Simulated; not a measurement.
Relaxation of C2H6F2Si (intended: SMILES C[Si](C)(F)F; bond Si2-F4 stretched by 0.9 A). Method: PBE/def2-TZVP, restricted.

Input:
```yaml
crystal:
  periodic: [false, false, false]
  atoms:
    - { symbol: C, position_ang: [1.4218, -0.6481, -0.2165] }
    - { symbol: Si, position_ang: [0.0349, 0.5967, -0.323] }
    - { symbol: C, position_ang: [-1.5173, -0.1375, 0.409] }
    - { symbol: F, position_ang: [0.6848, 2.7261, 0.9929] }
    - { symbol: F, position_ang: [-0.2395, 0.9956, -1.9382] }
    - { symbol: H, position_ang: [1.1427, -1.5615, -0.7808] }
    - { symbol: H, position_ang: [2.3443, -0.2118, -0.6514] }
    - { symbol: H, position_ang: [1.602, -0.9105, 0.8462] }
    - { symbol: H, position_ang: [-2.3416, 0.6022, 0.3457] }
    - { symbol: H, position_ang: [-1.7958, -1.0511, -0.1555] }
    - { symbol: H, position_ang: [-1.3365, -0.4001, 1.4715] }
basis:
  gaussian: { orbitals: def2-TZVP }
hamiltonian:
  xc: pbe
magnetization:
  spin_polarized: false
relax:
  f_tol: 0.004
  max_steps: 150
  escape_saddle: false
```

Output:

```
[...]
mean field -15475.36841522 eV, -568.7092996779 hartree, gradient 2.5e-5 eV, S^2 0.000000; 0 other end points of the search recorded, 0 dependent functions left out
the calculation of the forces begins
reference -15475.36845504 eV, -568.7093011411 hartree; 25, 25 occupied and 172, 172 virtual orbitals, 1188 factors
relax step   1: F+E_penalty+E_count = -15475.36841522 eV  Δ(F+E_penalty+E_count) = +0.000e0 eV  max|allowed force component| = 2.709e0 eV/Å  Δτ_max = 0.0000 Å  (33 SCF iters, accepted)
these checks for a lower state are left out or cut short: starts, cluster_reference, orbital_swaps, neighbouring_geometries, increment
integrals: 0.11 GiB planned
1188 factors; their error is unknown
mean field: 0.76 GiB planned
mean field -15476.27987656 eV, -568.7427952642 hartree, gradient 1.8e-5 eV, S^2 0.000000; 0 other end points of the search recorded, 0 dependent functions left out
the calculation of the forces begins
reference -15476.27991592 eV, -568.7427967109 hartree; 25, 25 occupied and 172, 172 virtual orbitals, 1188 factors
relax step   2: F+E_penalty+E_count = -15476.27987656 eV  Δ(F+E_penalty+E_count) = -9.115e-1 eV  max|allowed force component| = 3.244e0 eV/Å  Δτ_max = 0.1950 Å  (32 SCF iters, accepted)
these checks for a lower state are left out or cut short: starts, cluster_reference, orbital_swaps, neighbouring_geometries, increment
integrals: 0.11 GiB planned
1188 factors; their error is unknown
mean field: 0.77 GiB planned
mean field evaluation 32: about -15477.2968 eV, gradient 1.0e-3 eV
mean field -15477.29682389 eV, -568.7801673894 hartree, gradient 1.1e-5 eV, S^2 0.000000; 0 other end points of the search recorded, 0 dependent functions left out
the calculation of the forces begins
reference -15477.29686316 eV, -568.7801688327 hartree; 25, 25 occupied and 172, 172 virtual orbitals, 1188 factors
relax step   3: F+E_penalty+E_count = -15477.29682389 eV  Δ(F+E_penalty+E_count) = -1.017e0 eV  max|allowed force component| = 3.642e0 eV/Å  Δτ_max = 0.1949 Å  (32 SCF iters, accepted)
these checks for a lower state are left out or cut short: starts, cluster_reference, orbital_swaps, neighbouring_geometries, increment
integrals: 0.11 GiB planned
1188 factors; their error is unknown
mean field: 0.78 GiB planned
mean field -15478.25776720 eV, -568.8154814048 hartree, gradient 9.8e-6 eV, S^2 0.000000; 0 other end points of the search recorded, 0 dependent functions left out
the calculation of the forces begins
reference -15478.25780661 eV, -568.8154828529 hartree; 25, 25 occupied and 172, 172 virtual orbitals, 1188 factors
relax step   4: F+E_penalty+E_count = -15478.25776720 eV  Δ(F+E_penalty+E_count) = -9.609e-1 eV  max|allowed force component| = 3.431e0 eV/Å  Δτ_max = 0.1948 Å  (30 SCF iters, accepted)
these checks for a lower state are left out or cut short: starts, cluster_reference, orbital_swaps, neighbouring_geometries, increment
integrals: 0.11 GiB planned
1188 factors; their error is unknown
mean field: 0.79 GiB planned
mean field -15478.96415532 eV, -568.8414406891 hartree, gradient 5.4e-6 eV, S^2 0.000000; 0 other end points of the search recorded, 0 dependent functions left out
the calculation of the forces begins
reference -15478.96419513 eV, -568.8414421523 hartree; 25, 25 occupied and 172, 172 virtual orbitals, 1188 factors
relax step   5: F+E_penalty+E_count = -15478.96415532 eV  Δ(F+E_penalty+E_count) = -7.064e-1 eV  max|allowed force component| = 1.022e0 eV/Å  Δτ_max = 0.1966 Å  (38 SCF iters, accepted)
these checks for a lower state are left out or cut short: starts, cluster_reference, orbital_swaps, neighbouring_geometries, increment
integrals: 0.11 GiB planned
1188 factors; their error is unknown
mean field: 0.79 GiB planned
mean field -15479.03248224 eV, -568.8439516574 hartree, gradient 5.1e-6 eV, S^2 0.000000; 0 other end points of the search recorded, 0 dependent functions left out
the calculation of the forces begins
reference -15479.03252217 eV, -568.8439531247 hartree; 25, 25 occupied and 172, 172 virtual orbitals, 1188 factors
relax step   6: F+E_penalty+E_count = -15479.03248224 eV  Δ(F+E_penalty+E_count) = -6.833e-2 eV  max|allowed force component| = 4.373e-1 eV/Å  Δτ_max = 0.0673 Å  (31 SCF iters, accepted)
these checks for a lower state are left out or cut short: starts, cluster_reference, orbital_swaps, neighbouring_geometries, increment
integrals: 0.11 GiB planned
1188 factors; their error is unknown
mean field: 0.79 GiB planned
mean field evaluation 64: about -15479.0619 eV, gradient 5.0e-6 eV
mean field -15479.06190721 eV, -568.8450330050 hartree, gradient 5.0e-6 eV, S^2 0.000000; 0 other end points of the search recorded, 0 dependent functions left out
the calculation of the forces begins
reference -15479.06194722 eV, -568.8450344753 hartree; 25, 25 occupied and 172, 172 virtual orbitals, 1188 factors
relax step   7: F+E_penalty+E_count = -15479.06190721 eV  Δ(F+E_penalty+E_count) = -2.942e-2 eV  max|allowed force component| = 7.980e-2 eV/Å  Δτ_max = 0.0684 Å  (31 SCF iters, accepted)
these checks for a lower state are left out or cut short: starts, cluster_reference, orbital_swaps, neighbouring_geometries, increment
integrals: 0.11 GiB planned
1188 factors; their error is unknown
mean field: 0.79 GiB planned
mean field -15479.06771617 eV, -568.8452464802 hartree, gradient 5.0e-6 eV, S^2 0.000000; 0 other end points of the search recorded, 0 dependent functions left out
the calculation of the forces begins
reference -15479.06775633 eV, -568.8452479561 hartree; 25, 25 occupied and 172, 172 virtual orbitals, 1188 factors
relax step   8: F+E_penalty+E_count = -15479.06771617 eV  Δ(F+E_penalty+E_count) = -5.809e-3 eV  max|allowed force component| = 3.879e-2 eV/Å  Δτ_max = 0.0643 Å  (31 SCF iters, accepted)
these checks for a lower state are left out or cut short: starts, cluster_reference, orbital_swaps, neighbouring_geometries, increment
integrals: 0.11 GiB planned
1188 factors; their error is unknown
mean field: 0.79 GiB planned
mean field -15479.06797410 eV, -568.8452559592 hartree, gradient 5.4e-6 eV, S^2 0.000000; 0 other end points of the search recorded, 0 dependent functions left out
the calculation of the forces begins
reference -15479.06801428 eV, -568.8452574355 hartree; 25, 25 occupied and 172, 172 virtual orbitals, 1188 factors
relax step   9: F+E_penalty+E_count = -15479.06797410 eV  Δ(F+E_penalty+E_count) = -2.579e-4 eV  max|allowed force component| = 9.810e-3 eV/Å  Δτ_max = 0.0106 Å  (32 SCF iters, accepted)
these checks for a lower state are left out or cut short: starts, cluster_reference, orbital_swaps, neighbouring_geometries, increment
integrals: 0.11 GiB planned
1188 factors; their error is unknown
mean field: 0.79 GiB planned
mean field -15479.06799915 eV, -568.8452568796 hartree, gradient 5.4e-6 eV, S^2 0.000000; 0 other end points of the search recorded, 0 dependent functions left out
the calculation of the forces begins
reference -15479.06803932 eV, -568.8452583559 hartree; 25, 25 occupied and 172, 172 virtual orbitals, 1188 factors
relax step  10: F+E_penalty+E_count = -15479.06799915 eV  Δ(F+E_penalty+E_count) = -2.504e-5 eV  max|allowed force component| = 7.573e-4 eV/Å  Δτ_max = 0.0031 Å  (32 SCF iters, accepted)
integrals: 0.11 GiB planned
1188 factors; their error is unknown
mean field: 0.79 GiB planned
mean field evaluation 96: about -15479.0678 eV, gradient 3.3e-1 eV
mean field -15479.06799915 eV, -568.8452568795 hartree, gradient 3.1e-5 eV, S^2 0.000000; 1 other end points of the search recorded, 0 dependent functions left out
the calculation of the forces begins
reference -15479.06803932 eV, -568.8452583559 hartree; 25, 25 occupied and 172, 172 virtual orbitals, 1188 factors
Total energy: -15479.06803932 eV, -568.8452583559 hartree
Atom 0 at     1.491373    -0.573516    -0.203178 Å, force     0.000613    -0.000339     0.000075 eV/Å
Atom 1 at     0.054941     0.603207    -0.234101 Å, force     0.000302    -0.000154    -0.000158 eV/Å
Atom 2 at    -1.547855    -0.045587     0.443548 Å, force    -0.000757     0.000068     0.000185 eV/Å
Atom 3 at     0.461078     1.933348     0.588400 Å, force    -0.000234     0.000536    -0.000017 eV/Å
Atom 4 at    -0.186213     1.081074    -1.758641 Å, force    -0.000646     0.000270    -0.000316 eV/Å
Atom 5 at     1.272818    -1.475676    -0.792752 Å, force     0.000265    -0.000360    -0.000249 eV/Å
Atom 6 at     2.387832    -0.097802    -0.625953 Å, force     0.000214     0.000107     0.000242 eV/Å
Atom 7 at     1.722428    -0.884531     0.825965 Å, force     0.000140    -0.000287     0.000213 eV/Å
Atom 8 at    -2.332246     0.722000     0.378531 Å, force     0.000182     0.000243     0.000129 eV/Å
Atom 9 at    -1.884735    -0.927256    -0.120758 Å, force    -0.000182    -0.000017    -0.000322 eV/Å
Atom 10 at    -1.439620    -0.335259     1.498840 Å, force     0.000105    -0.000067     0.000218 eV/Å
Dipole moment:    -0.041341    -0.452357     0.175653 e Å
```

Vibrations at the relaxed geometry, end of the output:

```
Atom 3 at     0.461078     1.933347     0.588400 Å, force    -0.000217     0.000525     0.000072 eV/Å
Atom 4 at    -0.186213     1.081074    -1.758641 Å, force    -0.000669     0.000234    -0.000390 eV/Å
Atom 5 at     1.272818    -1.475676    -0.792752 Å, force     0.000255    -0.000366    -0.000228 eV/Å
Atom 6 at     2.387832    -0.097802    -0.625953 Å, force     0.000199     0.000132     0.000244 eV/Å
Atom 7 at     1.722428    -0.884531     0.825965 Å, force     0.000147    -0.000256     0.000198 eV/Å
Atom 8 at    -2.332246     0.722000     0.378531 Å, force     0.000204     0.000261     0.000123 eV/Å
Atom 9 at    -1.884735    -0.927256    -0.120758 Å, force    -0.000168    -0.000028    -0.000307 eV/Å
Atom 10 at    -1.439620    -0.335259     1.498840 Å, force     0.000103    -0.000034     0.000206 eV/Å
Dipole moment:    -0.041340    -0.452357     0.175657 e Å
Vibrations: 125.94 140.70 185.50 201.96 241.44 310.17 310.93 621.00 679.17 727.63 764.46 776.18 804.28 881.33 913.30 1243.71 1245.49 1397.31 1399.99 1407.52 1411.03 2978.27 2979.82 3059.06 3061.22 3062.87 3062.95 cm⁻¹, zero-point energy 2.107310 eV
```

Outcome: the intended bonds are there; minimum. Bonds are judged by distance (1.2 times the sum of covalent radii, 1.32 for bridging hydrogen, 1.5 where pieces are held stiffly; atoms across a flat four-ring of two O, N, S or halogen bridges, and doubly bridged s-block atoms, are not joined).
